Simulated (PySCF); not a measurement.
Al(F)2(Cl)(OH2) (AlClF2H2O), SMILES O.[F][Al]([F])[Cl] (of its parts, which are bonded in the computed structure), neutral, multiplicity 1. Atoms are numbered in the order given.

```xyz
7

Al     0.1965     0.2505     0.0000
F      0.8835     0.7882    -1.4242
F      0.8835     0.7882     1.4242
Cl    -1.8507    -0.1781     0.0000
O      1.1861    -1.4349     0.0000
H      1.7581    -1.4686     0.7820
H      1.7581    -1.4686    -0.7820
```
Charge 0, spin multiplicity 1.

Coordinates come from a PBE0-D3(BJ)/def2-SVP optimisation.

Calculation: B3LYP/pcSseg-1 in PySCF.

GIAO shieldings, no solvent; atoms alike by connectivity are averaged. δ = σ(ref) − σ: ¹⁹F against CFCl3 (σ = 161.7 ppm); ³⁵Cl against HCl (σ = 933.3 ppm); ¹⁷O against H2O (σ = 333.8 ppm); ¹H against TMS (σ = 31.68 ppm), references at their B3LYP-D3(BJ)/def2-TZVP geometries, non-relativistic (without spin–orbit terms, shifts of atoms bonded to Cl or Br come out too high).

**Question.** Estimate the chemical shifts. (Estimate from the structure and the level; the computed values follow.)

**Answer.** 
```csv
nucleus,atoms,count,δ (ppm)
¹⁹F,"F2, F3",2,-195.6
³⁵Cl,Cl4,1,-89.2
¹⁷O,O5,1,41.1
¹H,"H6, H7",2,3.70
```
